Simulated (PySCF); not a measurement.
Series: icosahedral heteroboranes. Gas-phase values, no solvent. Each species was relaxed from one start; no search for lower structures was made at this level. In the def2 sets, heavy atoms carry core potentials. All members: neutral, multiplicity 1. Level: B3LYP-D3(BJ)/def2-SVPD // PBE0-D3(BJ)/def2-SVP (PySCF), beside PBE-D3(BJ)/def2-SVPD // PBE0-D3(BJ)/def2-SVP (PySCF) at the same geometries. B3LYP has the VWN-RPA correlation part, as in Gaussian. 

```tsv
species	HOMO–LUMO gap, PBE (eV)	HOMO–LUMO gap, B3LYP-D3(BJ) (eV)
TeB11H11	4.40	6.04
ortho-As2B10H10	4.64	6.17
ortho-P2B10H10	4.69	6.31
SeB11H11	5.04	6.75
SB11H11	5.35	withheld
para-Si2B10H12	5.85	7.57
NB11H12	6.24	7.79
```

Problem. Fit y = a + b·x, y being the HOMO–LUMO gap at the first level, to the 6 complete rows by least squares, with x = the PBE value in eV. Give a, b and the rms residual, and predict the withheld value.

Solution. Means of the 6 rows: x̄ = 5.1433, ȳ = 6.7717 eV. Σ(x − x̄)² = 2.7241 and Σ(x − x̄)(y − ȳ) = 2.7392, so b = 1.006 and a = ȳ − b·x̄ = 1.598 eV. The rms residual is 0.072 eV. At x = 5.35 the line gives 6.98 eV. The run for SB11H11 gave 7.16 eV, so the line is off by 0.18 eV, more than twice the rms residual.

Codes: PySCF.
